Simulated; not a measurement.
Reaction (homolysis of the F–Si bond): `O[SiH2]C[SiH2]F` → F• + `O[SiH2]C[SiH2]`•

Calculated with an electronic-structure code (gas phase, PBE0-D4/def2-TZVP geometries, no zero-point term in ΔE). CBS: MP2 limit from def2 TZ/QZ plus the TZ coupled-cluster correction, frozen cores. This one scheme is used for every species, atoms too. Functionals use def2-TZVPP. B3LYP here is the variant with VWN-RPA as its local correlation; programs differ in this. Open shells (•) are unrestricted, without spin–orbit coupling. Spin–orbit coupling would lower the free atoms: a little for F. One conformer a species, not always the lowest.

```tsv
level	ΔE (kJ/mol)	difference from CCSD(T)/CBS
PBE-D4	643.5	-17.7
r2SCAN-D4	635.9	-25.3
B3LYP-D4	637.6	-23.6
ωB97X-V	652.2	-9.0
B2PLYP	645.2	-16.0
PBE	642.0	-19.2
r2SCAN	635.5	-25.7
PBE0	625.9	-35.3
B3LYP	635.4	-25.8
HF/def2-TZVPP	494.8	-166.4
CCSD/def2-TZVPP	630.8	-30.4
HF/def2-QZVPP	497.8	-163.4
SCS-MP2/def2-QZVPP	673.7	12.5
HF/CBS(def2)	498.2	-163.0
MP2/CBS(def2)	694.3	33.1
CCSD/CBS(def2)	652.6	-8.6
CCSD(T)/CBS	661.2	0
```

Largest T1 diagnostic among the species: 0.012.

From PBE to PBE0 (25 % exact exchange), in def2-TZVPP and without D4, ΔE moves by −16.1 kJ/mol: exact exchange takes away binding that semilocal exchange gives to molecules. In def2-TZVPP, CCSD(T) changes the Hartree–Fock value by +144.6 kJ/mol (the triples alone add +8.6 kJ/mol) and MP2 changes it by +177.6 kJ/mol; breaking electron pairs costs correlation energy, which Hartree–Fock lacks.

CCSD(T)/CBS has its own doubt, a few kJ/mol and more with outer-core shells, so smaller differences from it don't rank the levels.

Wall-clock times of runs on species here (11 to 12 atoms): PBE-D4/def2-TZVPP single point (2 runs), 2.8 to 3.6 s each; B3LYP-D4/def2-TZVPP single point (2 runs), 5.5 to 7 s each; r2SCAN-D4/def2-TZVPP single point (2 runs), 5.5 to 8 s each; MP2/def2-QZVPP single point (2 runs), 25 to 31 s each; PBE0-D4/def2-TZVP relaxation (2 runs), 56 to 59 s each; CCSD(T)/def2-TZVPP single point (2 runs), 3.4 to 20 min each. They ran on 4 threads of Arm Neoverse V1. The hosts were shared, and the program was a development build.
